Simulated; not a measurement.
Values are calculated unless marked as measured or tabulated.
Species: neutral cadmium. Configuration: [Ar] 3d10 4s2 4p5.5 4d10 5s2 5p0.5 (fractional occupations, a model configuration). Level of theory: scalar-relativistic Kohn-Sham, XLYP, spin-polarised, spherical densities, finite nucleus; open shells are filled with parallel spins first (spin-orbit coupling, left out, can overturn this in heavy ions); Fermi nuclear charge, rms radius 4.6087 fm (a radial shooting solver on a logarithmic mesh with Libxc functionals).

Normalised radial functions P(r) = r R(r), r in bohr:

r,5p up
0.003027,0.0012
0.004102,0.0020
0.00556,0.0034
0.007535,0.0058
0.01021,0.0096
0.01373,0.0156
0.01861,0.0248
0.02522,0.0379
0.03418,0.0545
0.04632,0.0716
0.06277,0.0819
0.08508,0.0733
0.1153,0.0336
0.1563,-0.0361
0.2118,-0.1055
0.287,-0.1179
0.389,-0.0332
0.5272,0.1114
0.7145,0.1991
0.9683,0.1286
1.312,-0.0803
1.764,-0.3103
2.391,-0.4743
3.241,-0.5174
4.392,-0.4439
5.952,-0.3008
8.067,-0.1578
10.93,-0.0602
14.82,-0.0143

5p up: eigenvalue -1.983 eV, 3 radial nodes at r = 0.135, 0.419, 1.18 bohr, <r> = 4.12 bohr, 90 % of the charge inside 6.55 bohr.

The calculation behind this needed 0.31 s on one thread (processor not recorded).
